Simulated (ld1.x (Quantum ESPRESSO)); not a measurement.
Pseudopotential generation for radon (Rn): PAW, PBE, fully relativistic.

```
Element                 : radon (Rn)
Generator               : ld1.x (Quantum ESPRESSO) 7.5
Type                    : PAW
Functional              : PBE
Relativity              : fully relativistic
Frozen core             : [Xe]
Valence charge          : 32
Reference configuration : 4f14 5d10 6s2 6p6
Partial waves           : 6s (bound): rcut 1.45, rcutus 1.90 bohr; 6s channel at -0.2 Ry: rcut 1.45, rcutus 1.90 bohr; 6p (bound): rcut 1.80, rcutus 2.10 bohr; 6p channel at 1.1 Ry: rcut 1.80, rcutus 2.10 bohr; 5d (bound): rcut 0.90, rcutus 1.25 bohr; 5d channel at 0.6 Ry: rcut 0.90, rcutus 1.25 bohr; 4f (bound): rcut 0.55, rcutus 0.75 bohr; 4f channel at -12.25 Ry: rcut 0.55, rcutus 0.75 bohr
Local potential         : all-electron potential smoothed inside 1.00 bohr (lloc = -2)
Core correction         : a·sin(br)/r model core, default radius (ld1.x builds one for every PAW set, though the input has nlcc=.false.)
Augmentation charge     : PSQ, inside the norm-conserving radii
```

Open shells are filled in proportion to 2j + 1 (rel_dist='average').

All-electron outer shells of the reference configuration (PBE, scalar-relativistic, ld1.x):

```json
{"shell": "4f", "level (eV)": "-216.66", "outermost node (bohr)": "–", "outermost maximum (bohr)": "0.32"}
{"shell": "5s", "level (eV)": "-201.65", "outermost node (bohr)": "0.42", "outermost maximum (bohr)": "0.72"}
{"shell": "5p", "level (eV)": "-127.78", "outermost node (bohr)": "0.45", "outermost maximum (bohr)": "0.81"}
{"shell": "5d", "level (eV)": "-46.27", "outermost node (bohr)": "0.48", "outermost maximum (bohr)": "0.94"}
{"shell": "6s", "level (eV)": "-21.88", "outermost node (bohr)": "0.90", "outermost maximum (bohr)": "1.64"}
{"shell": "6p", "level (eV)": "-7.71", "outermost node (bohr)": "1.04", "outermost maximum (bohr)": "2.06"}
```

Q: Does this generation succeed?

A: No. ld1.x (Quantum ESPRESSO) 7.5 stopped with "compute_chi: chi too large beyond r_c": the function χ = (ε − T − V_loc)φ does not vanish beyond the cutoff radius.

Run time: the calculation behind this lasted 0.19 s of wall time on one thread (processor not recorded).
